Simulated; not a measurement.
Reactions of C4H6OS (`CC(O)=CC=S`).

Gas-phase electronic energies from the program, PBE0-D4/def2-TZVP geometries. CCSD(T)/CBS is the MP2 limit (def2-TZVPP, def2-QZVPP) plus CCSD(T) − MP2 in def2-TZVPP, frozen cores. This one scheme is used for every species, atoms too. Double bonds are as drawn, so ΔE can hold a change between cis and trans. Open shells (•) are unrestricted, without spin–orbit coupling. Spin–orbit coupling would lower the free atoms: a little for C, O, S. One conformer a species, not always the lowest.

Q: Order these by ΔE at CCSD(T)/CBS, lowest first. (An estimate is asked.)
A. `C/C(O)=C\C=S` → 4 C• + 6 H• + O• + S•
B. `C/C(O)=C\C=S` + HCl → `C/C(O)=C/Cl` + `C=S`
C. `C/C(O)=C\C=S` → `O=C1CCSC1`
D. `C/C(O)=C\C=S` + `O[SiH](F)[SiH3]` → `F[SiH]([SiH3])OC=S` + `C=C(C)O`
E. `C/C(O)=C\C=S` + H₂ → `C=C(C)O` + `C=S`
F. `C/C(O)=C\C=S` → `C#COCCS`

A: C (-79.6 kJ/mol), E (-8.0 kJ/mol), D (+49.3 kJ/mol), B (+62.4 kJ/mol), F (+180.7 kJ/mol), A (+4938.1 kJ/mol).

Largest T1 diagnostic: 0.017, for `C/C(O)=C\C=S`.

Wall-clock times of runs on species here: CCSD(T)/def2-TZVPP single point (10 runs), 0.1 s to 6.4 min each. They ran on 2 to 4 threads of various Arm Neoverse and Intel Xeon processors (where recorded). Some shared hosts; development build.
